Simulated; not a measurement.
The same ligand exchange along the group Mg, Zn, Cd.

Computed with an electronic-structure code on PBE0-D4/def2-TZVP structures; ΔE is electronic, products minus reactants. CBS: MP2 limit from def2 TZ/QZ plus the TZ coupled-cluster correction, frozen cores. This one scheme is used for every species. DFT in def2-TZVPP. def2 core potentials past Kr. For Cd, Mg outer-core shells are correlated without core-valence functions, which leaves a few kJ/mol of doubt a bond. Scalar relativity is left out up to krypton. One conformer a species, not always the lowest.

| reaction | HF/CBS(def2) (kJ/mol) | PBE-D4 (kJ/mol) | PBE0-D4 (kJ/mol) | revPBE-D4 (kJ/mol) | CCSD(T)/CBS(def2) (kJ/mol) |
| --- | --- | --- | --- | --- | --- |
| `[F][Mg][Cl]` + H₂S → `[SH][Mg][Cl]` + H–F | 51 | 42 | 37 | 43 | 42 |
| `[F][Zn][Cl]` + H₂S → `[SH][Zn][Cl]` + H–F | -16 | -35 | -40 | -34 | -32 |
| `[F][Cd][Cl]` + H₂S → `[SH][Cd][Cl]` + H–F | -48 | -59 | -67 | -57 | -65 |

Largest T1 diagnostic: 0.016, for `[F][Zn][Cl]`.

Wall times of runs on species here: PBE0-D4/def2-TZVP vibrational analysis (8 runs), 1.2 to 26 s each. They ran on 2 to 4 threads of Arm Neoverse V1 or Arm Neoverse V2 (where recorded). Some shared hosts; development build.
